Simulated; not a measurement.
Values are calculated unless marked as measured or tabulated.
Sb, 51 electrons, occupied as [Kr] 4d10 5s1 5p3 6s1 (not the ground configuration). Code: a radial shooting solver on a logarithmic mesh with Libxc functionals. Model: scalar-relativistic Kohn-Sham, PBEsol, spin-polarised, spherical densities, finite nucleus; open shells are filled with parallel spins first (spin-orbit coupling, left out, can overturn this in heavy ions); Fermi nuclear charge, rms radius 4.6802 fm.

Unscreened Slater integrals over Kohn-Sham orbitals (eV). They are taken over the spin-up orbitals.

| integral | value |
|---|---|
| F0(6s,6s) | 3.8767 |
| F0(6s,5p) | 4.8323 |
| G1(6s,5p) | 0.41352 |
| F0(6s,5s) | 4.9280 |
| G0(6s,5s) | 0.19901 |
| F0(6s,4d) | 5.1452 |
| G2(6s,4d) | 0.14022 |
| F0(5p,5p) | 9.3455 |
| F2(5p,5p) | 5.0119 |
| F0(5p,5s) | 10.209 |
| G1(5p,5s) | 6.6611 |
| F0(5p,4d) | 11.772 |
| F2(5p,4d) | 3.1336 |
| G1(5p,4d) | 1.0627 |
| G3(5p,4d) | 0.94250 |
| F0(5s,5s) | 11.437 |
| F0(5s,4d) | 14.000 |
| G2(5s,4d) | 1.8668 |
| F0(4d,4d) | 23.842 |
| F2(4d,4d) | 11.961 |
| F4(4d,4d) | 7.8818 |

Derived for the open shells (J is the average intra-shell exchange parameter used in DFT+U). 5p: J = F2/5 = 1.002 eV.

Run time: the calculation behind this took 0.34 s (wall time) on one thread (processor not recorded).
